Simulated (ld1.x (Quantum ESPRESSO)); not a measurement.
# PBE PAW dataset for Nb, scalar-relativistic all-electron reference.

ld1.x (Quantum ESPRESSO) 7.5 input, shortened:

```
&input
   title='Nb', zed=41., rel=1, dft='PBE', iswitch=3,
   config='[Kr] 4d3 5s2 5p0'
 /
 &inputp
   pseudotype=3, lpaw=.true., tm=.true., lloc=-1, rcloc=1.50,
   nlcc=.true., new_core_ps=.true.,
   which_augfun='BG', rmatch_augfun=1.60
 /
6
4S  1  0   2.00   0.00  1.50  1.80  0.0
5S  2  0   2.00   0.00  1.50  1.80  0.0
4P  2  1   6.00   0.00  1.90  2.30  0.0
5P  3  1   0.00   0.00  1.90  2.30  0.0
4D  3  2   3.00   0.00  1.60  1.75  0.0
4D  3  2   0.00   0.65  1.60  1.75  0.0
 &test
   configts(1)='4s2 4p6 4d3 5s2 5p0'
 /
```

All-electron outer shells of the reference configuration (PBE, scalar-relativistic, ld1.x):

| shell | level (eV) | outermost node (bohr) | outermost maximum (bohr) |
| --- | --- | --- | --- |
| 3p | -349.45 | 0.17 | 0.39 |
| 3d | -198.92 | – | 0.33 |
| 4s | -60.83 | 0.53 | 1.04 |
| 4p | -36.82 | 0.54 | 1.12 |
| 5s | -4.68 | 1.40 | 3.00 |
| 4d | -4.64 | 0.55 | 1.45 |
| 5p | -1.46 | 1.61 | 3.95 |

**Question.** Does the generator finish with these settings?

**Answer.** Yes, a potential is produced and its reference levels are reproduced.

**Question.** Is the overlap operator S = 1 + Σ q|β⟩⟨β| positive definite (Bessel basis up to 400 Ry)?

**Answer.** No: its lowest eigenvalue is -0.353, in the p channel, so the generalised eigenproblem breaks down once the basis is large enough.

Its largest configuration-test error is +185 meV (4s2 4p6 4d4 5s0 5p0). Test run stopped at test 3 of 7 (negative rho).

The ghost test of this file was not conclusive. Its overlap operator is not positive definite in a basis up to 400 Ry (lowest eigenvalue p -0.35), so the file is unfit for use: the generalised eigenproblem breaks down once the basis is large enough, and its test numbers describe a broken file.

Time and hardware: the calculation behind this needed 1.8 s of wall time on one thread (processor not recorded).
